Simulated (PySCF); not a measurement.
All values below come from PySCF with TPSSh-D3(BJ)/def2-TZVP // PBE-D3(BJ)/def2-SVP. Isolated molecules, 0 K electronic values unless said otherwise. One relaxed conformer stands for a flexible species; it need not be the lowest. 

Reference species: [Zn(CH3)2] (neutral, multiplicity 1).

The charge on the central atom (Mulliken) is 0.36 e and the coordination number is 2.

Changed species: [Zn(CH3)(OCH3)] (1 of 2 CH3 replaced by OCH3; the reference has 0 of 2 CH3 replaced by OCH3).

Question: Give the shifts of the charge on the central atom (Mulliken) and coordination number.

Answer: the charge on the central atom (Mulliken) goes up by 0.08 e, to 0.44 e; the coordination number hardly moves.
